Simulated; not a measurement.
Series: metal phthalocyanines. Isolated molecules, 0 K electronic values unless said otherwise. Each species was relaxed from one start; no search for lower structures was made at this level. Multiplicities of some members were assumed. In the def2 sets, heavy atoms carry core potentials.

Calculation: B3LYP-D3(BJ)/def2-SVP // PBE-D3(BJ)/def2-SVP run with an electronic-structure code. All candidates: neutral, multiplicity 1. B3LYP has the VWN-RPA correlation part, as in Gaussian.

```
Quantity                                   Value
--------------------------------------  --------
vertical electron affinity (Delta-SCF)   2.14 eV
HOMO–LUMO gap                            2.10 eV
LUMO                                    -3.23 eV
```

Problem. Which member has these values?
A) chloroaluminium phthalocyanine
B) hexadecafluoro Zn phthalocyanine
C) Pt phthalocyanine
D) Ni phthalocyanine

Solution. A, chloroaluminium phthalocyanine. The others give Pt phthalocyanine: 1.89 eV, 2.33 eV, -2.99 eV; Ni phthalocyanine: 1.88 eV, 2.22 eV, -2.98 eV; hexadecafluoro Zn phthalocyanine: 2.79 eV, 2.07 eV, -3.88 eV
